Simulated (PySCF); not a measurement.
Compound: CH11NSi3.
Bonds: N1–Si2, Si2–Si3, Si3–C4, C4–Si5. Hydrogens: H6, H7 on N1; H8, H9 on Si2; H10, H11 on Si3; H12, H13 on C4; H14, H15, H16 on Si5.

All values: wB97X-D/def2-SVPD (PySCF, non-relativistic), on one gas-phase PBE0-D3(BJ)/def2-SVP geometry that isn't relaxed in the solvent. The solvent is an IEF-PCM continuum (van der Waals radii × 1.2). Specific hydrogen bonds and non-electrostatic terms are outside this model.

Gas phase at wB97X-D/def2-SVPD: HOMO -9.15 eV, LUMO 1.37 eV, dipole 1.45 D.

Problem. What does the continuum do to the energy, the frontier levels and the dipole at wB97X-D/def2-SVPD in dichloromethane and acetonitrile?

Solution. 
```csv
solvent,ε,E(solvent) − E(gas) (kJ/mol),polarisation term (kJ/mol),distortion of the solute (kJ/mol),HOMO (eV),LUMO (eV),dipole (D)
dichloromethane,8.93,-12.76,-14.31,1.55,-9.08,1.49,1.92
acetonitrile,35.69,-14.94,-17.13,2.19,-9.09,1.49,2.02
```

The polarisation term is half the interaction of the solute with the surface charges that it induces; the rest is the cost of distorting the solute's density. The sum is the electrostatic part of solvation alone. From dichloromethane to acetonitrile the lowering changes by a factor 1.17, Onsager's factor (ε − 1)/(2ε + 1) by 1.14 and ε itself by 4.0.

Problem. Which radius a makes the point-dipole formula ΔE = −[(ε − 1)/(2ε + 1)]·μ²/a³ give the value in acetonitrile, with the gas-phase dipole?

Solution. μ = 0.570 au and |ΔE| = 0.00569 Eh give a = 1.59 Å; the farthest nucleus lies 4.05 Å from the centroid of the nuclei, so such a sphere wouldn't even hold the nuclei. The formula assumes a rigid point dipole at the centre of a sphere.

Problem. How does the static polarisability (wB97X-D/def2-SVPD, frozen core, with the continuum's full static response) change?

Solution. 
```json
{"medium": "gas", "isotropic (au)": "105.7", "principal values (au)": "91.5, 103.9, 121.9", "⟨r²⟩ of the electrons (bohr²)": "1346.0"}
{"medium": "dichloromethane", "isotropic (au)": "139.3", "principal values (au)": "126.5, 140.4, 151.1", "⟨r²⟩ of the electrons (bohr²)": "1345.5"}
{"medium": "acetonitrile", "isotropic (au)": "146.2", "principal values (au)": "134.8, 147.9, 155.9", "⟨r²⟩ of the electrons (bohr²)": "1345.4"}
```

The isotropic value in acetonitrile is 1.38 times the gas-phase one; no cavity-field correction is applied. ⟨r²⟩ is taken about the centre of nuclear charge.

On an Arm Neoverse V2 with one thread, no GPU (shared host), this took 33 s wall. This is the whole response run at wB97X-D/def2-SVPD in acetonitrile, SCF included.

Conformer computed: `[NH2:1][SiH2:2][SiH2:3][CH2:4][SiH3:5]`: N1–Si2–Si3–C4 -167°, Si2–Si3–C4–Si5 -61°, H–N1–Si2–Si3 50°, H–N1–Si2–Si3 -171°.

The pairwise dispersion term of wB97X-D wasn't added to the energies; at a given geometry it leaves orbitals and properties as they are.
